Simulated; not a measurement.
Consider the formal exchange of groups at the Al–S bond: `FC[S][AlH][F]` + `C=N` → `N=[CH][AlH][F]` + `FCS`.

Program: an electronic-structure code. Geometries: PBE0-D4/def2-TZVP. ΔE: electronic, gas phase. CCSD(T)/CBS adds triple-zeta CCSD(T) − MP2 to the extrapolated MP2 energy (def2 sets, frozen cores). This one scheme is used for every species. DFT in def2-TZVPP. Each species was taken in one conformer, which may not be the lowest. Close contacts that the SMILES don't draw, and that count in the energies: Al···F 1.96 Å in `FC[S][AlH][F]`.

```
             level  ΔE (kcal/mol)
               PBE           29.7
              PBE0           31.3
      MP2/def2-SVP           36.6
CCSD(T)/def2-TZVPP           33.2
```

What does CCSD(T)/CBS give? (An estimate is asked.)

Computed: +33.7 kcal/mol. The listed levels differ from it by -4.0, -2.4, 2.9, -0.5 kcal/mol.

Largest T1 diagnostic among the species: 0.013.

From BLYP to BHLYP (50 % exact exchange), in def2-TZVPP and without D4, ΔE moves by +3.6 kcal/mol. Leaving LDA and LC-ωPBE aside and taking each functional with its dispersion term where it has one, the values, not all of them listed here, spread over 4.4 kcal/mol, from BLYP-D4 to r2SCAN0-D4. LDA lies +1.5 kcal/mol from PBE without D4.

CCSD(T)/CBS has its own doubt, a few kJ/mol and more with outer-core shells, so smaller differences from it don't rank the levels.

Wall-clock times of runs on species here (5 to 8 atoms): BLYP-D4/def2-TZVPP single point (4 runs), 0.9 to 3.4 s each; PBE0-D4/def2-TZVP vibrational analysis (4 runs), 11 s to 3 min each. They ran on 2 threads of Arm Neoverse V1 or Intel Xeon at 2.5 GHz (where recorded). Some hosts were shared with other jobs. The program was a development build.
